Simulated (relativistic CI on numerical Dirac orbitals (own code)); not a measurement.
Calculated at this level of theory: Dirac-Coulomb-Breit CI, separate exchange-only KLI orbitals for each configuration, model QED, unscaled Slater integrals (own radial code, finite nucleus).

Configuration list (outside the closed core [Ar] 3d10): 4s2.4p2, 4s2.4p.4d, 4s.4p3, 4s2.4d2, 4s2.4p.4f, 4p4, 4s.4p2.4d, 4s2.4f2, 4s.4p2.4f, 4s2.4d.4f, 4p2.4d2, 4s.4p.4d2, 4p2.4f2, 4p3.4d, 4s.4p.4d.4f, 4p3.4f, 4s2.4d.5s, 4s2.4p.5s, 4s.4p.4f2, 4s2.4f.5s, 4s2.4p.5p, 4p2.4d.4f, 4s.4p.4d.5s, 4p3.5s, 4s2.4p.5d, 4s.4p2.5s, 4s.4p.4f.5s, 4s2.4p.5f, 4s2.4p.5g, 4s2.5s2, 4p2.4d.5s, 4s.4p2.5p, 4s2.4p.6s, 4p2.4f.5s, 4s.4p2.5d, 4s2.4p.6p. Levels of other configurations are missing.

At this charge energies of transitions that change n are usually good to better than 1 %, and those within a shell (Δn = 0) to a few per cent.

Outline of the computed level scheme of Fl LXXXIII. Lowest level of each configuration: 4s2.4p2 3P_0 at 0.00 eV; 4s.4p3 3P°_2 at 1271.81 eV; 4s2.4p.4d 3F°_2 at 1358.69 eV; 4s.4p2.4d 3D_1 at 1577.12 eV; 4s2.4p.4f 3G_3 at 1879.86 eV; 4s.4p2.4f 3F°_2 at 2099.28 eV; 4p4 3P_2 at 2575.81 eV.

Some strong electric-dipole decays among the lowest 45 levels: 4s2.4p.4d 3D°_1 → 4s2.4p2 3P_0 (7.6e+13 s⁻¹); 4s2.4p.4d 3P°_0 → 4s2.4p2 3P_1 (5.4e+13 s⁻¹); 4s2.4p.4d 3P°_1 → 4s2.4p2 3P_1 (5.0e+13 s⁻¹); 4s2.4p.4d 3F°_3 → 4s2.4p2 1D_2 (4.3e+13 s⁻¹); 4s.4p3 1D°_2 → 4s2.4p2 1D_2 (4.1e+13 s⁻¹); 4s2.4p.4d 3D°_2 → 4s2.4p2 1D_2 (4.1e+13 s⁻¹); 4s.4p3 3S°_1 → 4s2.4p2 1D_2 (3.7e+13 s⁻¹); 4p4 1S_0 → 4s.4p3 1P°_1 (3.1e+13 s⁻¹).

LS names give the leading component of a level, which can be under half, so a name can repeat, a term be missing and a line seem to break the LS rules.

Run time: the run behind this took 5.2 s (wall time) on one thread (processor not recorded).
